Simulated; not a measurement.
CH4B2O can be A, `BB1CO1`, or B, `B1CBO1`.

Computed with an electronic-structure code on PBE0-D4/def2-TZVP structures; ΔE is electronic, products minus reactants. CCSD(T)/CBS adds triple-zeta CCSD(T) − MP2 to the extrapolated MP2 energy (def2 sets, frozen cores). Functionals use def2-TZVPP.

Question: Which isomer does CCSD(T)/CBS put lower? Give the gap. (Estimate.)

Answer: the program gave: B, by 270.1 kJ/mol.

Question: Give E(B) − E(A) in kJ/mol with CCSD(T)/def2-SVP, LDA (SPW92), ωB97M-V, CCSD/def2-TZVPP, CCSD(T)/def2-TZVPP, B2PLYP, MP2/def2-TZVPP. (An estimate is asked.)

Answer: Computed: CCSD(T)/def2-SVP -273.8, LDA (SPW92) -272.7, ωB97M-V -270.9, CCSD/def2-TZVPP -267.4, CCSD(T)/def2-TZVPP -266.9, B2PLYP -262.4, MP2/def2-TZVPP -278.4. None reverses the order clearly.

Question: Does the order hold for the free energy at 298.15 K (harmonic terms from PBE0-D4)? (Best estimate.)

Answer: the program gave: Yes: G(B) − G(A) = -263.1 kJ/mol.

Largest T1 diagnostic: 0.016.

From BLYP to BHLYP (50 % exact exchange), in def2-TZVPP and without D4, E(B) − E(A) moves by −29.0 kJ/mol. At CCSD(T), def2-SVP lies −3.7 kJ/mol from the extrapolated value and def2-TZVPP +3.2 kJ/mol.

Wall times of runs on species here (8 atoms): CCSD(T)/def2-SVP single point (2 runs), 1.1 to 1.8 s each; PBE0-D4/def2-TZVP vibrational analysis (2 runs), 45 to 75 s each. They ran on 2 threads of Arm Neoverse V1. The hosts were shared with other jobs. The program was a development build.
